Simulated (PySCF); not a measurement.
# C$_{3}$H$_{16}$OSi$_{4}$: full NMR table

```
Formula                               : C3H16OSi4
SMILES                                : CC(C)O[SiH2][SiH]([SiH3])[SiH3]
InChI                                 : InChI=1S/C3H16OSi4/c1-3(2)4-7-8(5)6/h3,8H,7H2,1-2,5-6H3
Point group of the computed structure : C1
Degrees of unsaturation               : 0
Carbon signals                        : 2
Proton signals                        : 5
```

Bonds (- single, = double, # triple, : aromatic): C1-C2, C2-C3, C2-O4, O4-Si5, Si5-Si6, Si6-Si7, Si6-Si8. C1 carries H9, H10, H11; C2 carries H12; C3 carries H13, H14, H15; Si5 carries H16, H17; Si6 carries H18; Si7 carries H19, H20, H21; Si8 carries H22, H23, H24.

[PySCF 2.14: PBE0/pcSseg-1 with gauge-including orbitals; geometry: GFN2-xTB; no solvent model; rapidly exchanging positions averaged; a single conformation; no relativistic terms]

δ = σ(ref) − σ, references computed at the same level: TMS for ¹H (σref 31.72), ¹³C (σref 186.93), ²⁹Si (σref 349.16); H2O for ¹⁷O (σref 336.08).

```tsv
carbon	δC, type	δH (multiplicity)	HMBC from (2–3 bonds)	span of the C tensor (ppm)
C1/C3	26.3, CH3	1.22 (d)	H12, H9/H10/H11/H13/H14/H15	42
C2	71.0, CH	3.90 (sept)	H16/H17, H9/H10/H11/H13/H14/H15	68
```

Other nuclei:
```
                  atoms  nucleus                            environment  δ (ppm)  σ (ppm)
                H16/H17       ¹H  hydrogen on a silicon bonded to O, Si     5.50    26.22
H19/H20/H21/H22/H23/H24       ¹H     hydrogen on a silicon bonded to Si     3.64    28.08
                    H18       ¹H   hydrogen on a silicon bonded to 3 Si     3.03    28.68
                    Si5     ²⁹Si           silicon bonded to O, Si, 2 H    -24.3    373.5
                Si7/Si8     ²⁹Si              silicon bonded to Si, 3 H   -110.8    459.9
                    Si6     ²⁹Si              silicon bonded to 3 Si, H   -144.8    493.9
                     O4      ¹⁷O                 oxygen bonded to C, Si     52.5    283.5
```

1. Carbon types of the structure: 1 × CH, 2 × CH3, leaving 9 H on heteroatoms.
2. δC 71.0: sp3 CH bonded to O; pulled downfield by the heteroatom.
3. δC 26.3: methyl carbon; aliphatic region, no heteroatom directly attached.
4. δH 5.50: hydrogen on a silicon bonded to O, Si.
5. δH 3.90: hydrogen on an sp3 CH bonded to O; its carbon carries O, which withdraws density.
6. δH 3.64: hydrogen on a silicon bonded to Si.

Shifts are as computed. Against solution values, carbons near 30 ppm lie about +3 ppm off and those near 130 ppm about +5 ppm. Of 1211 compounds with measured shifts, 218 miss one by over three times the rms of a fit or turn the order of signals round; such compounds aren't used in these exercises. Experimental scales use liquid or dissolved standards, which lie at an offset from isolated H2O (liquid H2O: subtract about 36 ppm). No couplings were computed; multiplicities are counted from neighbouring protons, with m where these are inequivalent, close in shift, in a saturated or five-membered ring or joined by F or P, and br s for small geminal =CH2 splittings.

Cost: the PBE0/pcSseg-1 NMR shielding run behind this (24 atoms in its input) took 75 s of wall time on one thread (processor not recorded).
